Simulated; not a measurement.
Final energies of [GeCl2]+ in kcal/mol relative to the state "doublet", each level at its own relaxed geometry (unnamed code in def2-TZVP; the program runs unrestricted). These are local relaxations, not a global search.

The multiplicity alone is fixed; the levels may sit in different spatial states of the open shells.

The structure taken as zero, at PBE0/def2-TZVP:

```xyz
3

Ge     0.0087    -0.0019     0.6845
Cl     1.1814     1.3598    -0.3536
Cl    -1.1902    -1.3579    -0.3309
```
Charge +1, spin multiplicity 2.

| state | ends at PBE0 as | PBE | r2SCAN | B3LYP (VWN5) | PBE0 |
|---|---|---|---|---|---|
| doublet | bonds of the start, bent, 121° (C2v) | 0.0 | 0.0 | 0.0 | 0.0 |
| quartet | bonds of the start, bent, 79° (C2v) | 91.3 | 90.7 | 94.1 | ? |

Estimate the withheld PBE0 energies.


- quartet, PBE0: 93.8
